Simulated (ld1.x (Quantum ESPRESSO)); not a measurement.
Pseudopotential generation for lanthanum (La): PAW, PBEsol, scalar-relativistic.

| Item | Value |
| --- | --- |
| Element | lanthanum |
| Generator | ld1.x (Quantum ESPRESSO) 7.5 |
| Type | PAW |
| Functional | PBEsol |
| Relativity | scalar-relativistic |
| Frozen core | [Kr] 4d10 |
| Valence charge | 11 |
| Reference configuration | 4f0 5s2 5p6 5d1 6s2 6p0 |
| Partial waves | 5s (bound): rcut 2.00, rcutus 2.70 bohr; 6s (bound): rcut 2.00, rcutus 2.70 bohr; 5p (bound): rcut 2.35, rcutus 3.15 bohr; 6p (bound, empty): rcut 2.35, rcutus 3.15 bohr; 5d (bound): rcut 1.80, rcutus 2.40 bohr; 5d channel at 0.15 Ry: rcut 1.80, rcutus 2.40 bohr; 4f (bound, empty): rcut 1.00, rcutus 1.40 bohr; 4f channel at 2.95 Ry: rcut 1.00, rcutus 1.40 bohr |
| Local potential | all-electron potential smoothed inside 1.90 bohr (lloc = -1) |
| Core correction | a·sin(br)/r model core, default radius (ld1.x builds one for every PAW set, though the input has nlcc=.false.) |
| Augmentation charge | BESSEL, radius 0.75 bohr |

All-electron outer shells of the reference configuration (PBEsol, scalar-relativistic, ld1.x):

| shell | level (eV) | outermost node (bohr) | outermost maximum (bohr) |
| --- | --- | --- | --- |
| 4p | -199.76 | 0.34 | 0.63 |
| 4d | -103.77 | 0.32 | 0.68 |
| 5s | -38.95 | 0.77 | 1.41 |
| 5p | -22.40 | 0.83 | 1.58 |
| 4f | -4.39 | – | 0.75 |
| 6s | -3.70 | 1.86 | 3.79 |
| 5d | -3.10 | 0.95 | 2.21 |
| 6p | -1.34 | 2.21 | 4.93 |

Calculated quality:

| Quantity | Value |
| --- | --- |
| Configuration tests | test run stopped at test 1 of 7 (negative rho) |
| Lowest eigenvalue of the overlap operator | -0.29 (p channel); it is negative, so in a basis up to 400 Ry S is not positive definite and the file is unfit for use |

The ghost test of this file was not conclusive. Its overlap operator is not positive definite in a basis up to 400 Ry (lowest eigenvalue p -0.29), so the file is unfit for use: the generalised eigenproblem breaks down once the basis is large enough, and its test numbers describe a broken file.

Generation and tests took about 2.5 s on one core of a shared server CPU.
